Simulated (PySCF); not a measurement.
**Nd(CN)3 relaxed at several levels**

Computed with PySCF 2.14.0, def2-SVP on the ligands, density fitting, scalar-relativistic core potentials, no spin-orbit coupling, vacuum. Each row is relaxed at its own level from the same template. Distances are means of the shortest metal–ligand contacts, charges and spins Mulliken's; removal energies are rigid, with the ligand's formal charge and no counterpoise, so too large; for an anion taken off a cation in vacuum most of it is the attraction of opposite charges, and multiply charged cations can part far more cheaply with an electron moved from ligand to metal. lcecp potentials hold a fixed number of 4f electrons in the core, out of states, spins and gaps.

| level | basis on the metal | point group | M–CN (Å) | charge on M (e) | removal of one CN (eV) | unstable modes (below −25 cm⁻¹) |
| --- | --- | --- | --- | --- | --- | --- |
| r2SCAN | lcecp-1-SVP with ECP49 | D3h | 2.417 | 1.41 | 8.55 | not given |

Problem. What does the calculation give for PBE0, lcecp-1-SVP with ECP49?

Solution. point group: D3h, M–CN (Å): 2.409, charge on M (e): 1.42, removal of one CN (eV): 8.61, unstable modes (below −25 cm⁻¹): 1 (soft).
```xyz
7

Nd    0.0000    0.0000    0.0000
C     2.4092    0.0000    0.0000
N     3.5761    0.0001    0.0000
C    -1.2046    2.0864    0.0000
N    -1.7881    3.0970    0.0000
C    -1.2046   -2.0864    0.0000
N    -1.7880   -3.0970    0.0000
```

Members with unstable modes aren't minima as they stand: saddle points kept by symmetry or, where the modes are soft, flat surfaces and noise. One start shape was tried for each, so a minimum needn't be the lowest isomer.

Run times: 7 timed runs behind this (inputs of 7 atoms) took 1 to 46 s of wall time each (median 28 s), on 2 threads of Arm Neoverse V1 or Arm Neoverse V2. The hosts were shared, so the times are rough.
